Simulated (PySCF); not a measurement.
# Ra(ox) at several levels of theory

Computed with PySCF 2.14.0 (density fitting, no spin-orbit coupling) at the geometry relaxed with PBE0:

```xyz
7
Ra(ox) (singlet)
Ra    0.0000    0.0000   -0.5947
O     1.3276    0.0000    1.3959
O    -1.3276    0.0000    1.3959
C     0.7932    0.0000    2.5967
C    -0.7932    0.0000    2.5967
O     1.3942    0.0000    3.6392
O    -1.3942    0.0000    3.6392
```

```json
{"level": "PBE0", "basis": "Ra CRENBL with ECP78, O def2-SVP, C def2-SVP", "state": "singlet", "HOMO (eV)": "-5.61", "gap (eV)": "3.25", "charge on Ra1 (e)": "1.23", "dipole about the centre of mass (D)": "16.38", "largest force component (eV/Å)": "0.01"}
{"level": "wB97X", "basis": "the same", "state": "singlet", "HOMO (eV)": "-7.87", "gap (eV)": "7.10", "charge on Ra1 (e)": "1.28", "dipole about the centre of mass (D)": "17.15", "largest force component (eV/Å)": "0.22"}
{"level": "BLYP", "basis": "the same", "state": "singlet", "HOMO (eV)": "-4.12", "gap (eV)": "1.28", "charge on Ra1 (e)": "1.05", "dipole about the centre of mass (D)": "14.74", "largest force component (eV/Å)": "1.29"}
```

Charges are Mulliken's, which hang on the basis. The relaxation used the grid (50, 194), these runs (75, 302) or, all-electron (x2c bases, spin-free X2C Hamiltonian), (99, 590).

**Question.** What does PBE0 with Ra CRENBL with ECP78, O def2-TZVP, C def2-TZVP give here?

**Answer.** state singlet, HOMO (eV) -5.80, gap (eV) 3.41, charge on Ra1 (e) 1.43, dipole about the centre of mass (D) 16.95, largest force component (eV/Å) 0.20. Time: 21 s on 2 threads of Arm Neoverse V1 (shared host), from free ions and atoms.

In the first row's basis the gap widens with exact exchange: 1.3 eV for BLYP (none); 3.2 eV for PBE0 (a fixed share); 7.1 eV for wB97X (rising or full at long range).
